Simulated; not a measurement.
Program: an electronic-structure code.

Input:

```yaml
crystal:
  periodic: [false, false, false]
  atoms:
    - { symbol: O, position_ang: [0.763809, 2.347853, -2.082899] }
    - { symbol: Zn, position_ang: [0.524527, 1.237384, -0.719276] }
    - { symbol: O, position_ang: [0.239697, 0.311414, 0.769428] }
    - { symbol: Si, position_ang: [-0.540131, -1.118553, 1.101388] }
    - { symbol: H, position_ang: [1.391209, 1.983641, -2.734953] }
    - { symbol: H, position_ang: [-0.562648, -1.328088, 2.591399] }
    - { symbol: H, position_ang: [-1.968856, -1.126678, 0.603476] }
    - { symbol: H, position_ang: [0.152393, -2.306953, 0.471438] }
basis:
  gaussian: { orbitals: def2-SVP }
hamiltonian:
  xc: pbe
  dispersion: d4
neb:
  order_check: false
  images: 9
  f_tol: 0.05
  max_iterations: 8
  final_atoms:
    - { symbol: O, position: [1.20669366, 2.47116601, -1.68776918] }
    - { symbol: Zn, position: [0.7774025, 0.93118231, -0.91642323] }
    - { symbol: O, position: [0.56666662, -0.63441805, -0.10440553] }
    - { symbol: Si, position: [-0.52338019, -1.2119166, 1.00996059] }
    - { symbol: H, position: [0.60408996, 2.67991907, -2.42615725] }
    - { symbol: H, position: [-0.60333147, -0.34188001, 2.2452302] }
    - { symbol: H, position: [-1.92441053, -1.30033369, 0.44615204] }
    - { symbol: H, position: [-0.10373055, -2.59369905, 1.43341335] }
  initial_path: idpp
```

Run as:

```bash
$ dft run input.yaml --threads 2 --pin off --max-ram 3072MiB --backend cpu --events-out ev --progress --plain --runs-dir out
```

Problem. Does this input run?

Solution. The program refused the input.

```
Error: 8 input errors — fix all and re-run
  1. invalid value for `neb.final_atoms`: atom 0 takes position alone, and under basis.gaussian position_ang alone
  2. invalid value for `neb.final_atoms`: atom 1 takes position alone, and under basis.gaussian position_ang alone
  3. invalid value for `neb.final_atoms`: atom 2 takes position alone, and under basis.gaussian position_ang alone
  4. invalid value for `neb.final_atoms`: atom 3 takes position alone, and under basis.gaussian position_ang alone
  5. invalid value for `neb.final_atoms`: atom 4 takes position alone, and under basis.gaussian position_ang alone
  6. invalid value for `neb.final_atoms`: atom 5 takes position alone, and under basis.gaussian position_ang alone
  7. invalid value for `neb.final_atoms`: atom 6 takes position alone, and under basis.gaussian position_ang alone
  8. invalid value for `neb.final_atoms`: atom 7 takes position alone, and under basis.gaussian position_ang alone
```

Cost: the PBE-D4/def2-SVP path search behind this (8 atoms in its input) lasted 0.03 s of wall time on 2 threads of Arm Neoverse V1. The host was shared, and the program was a development build.
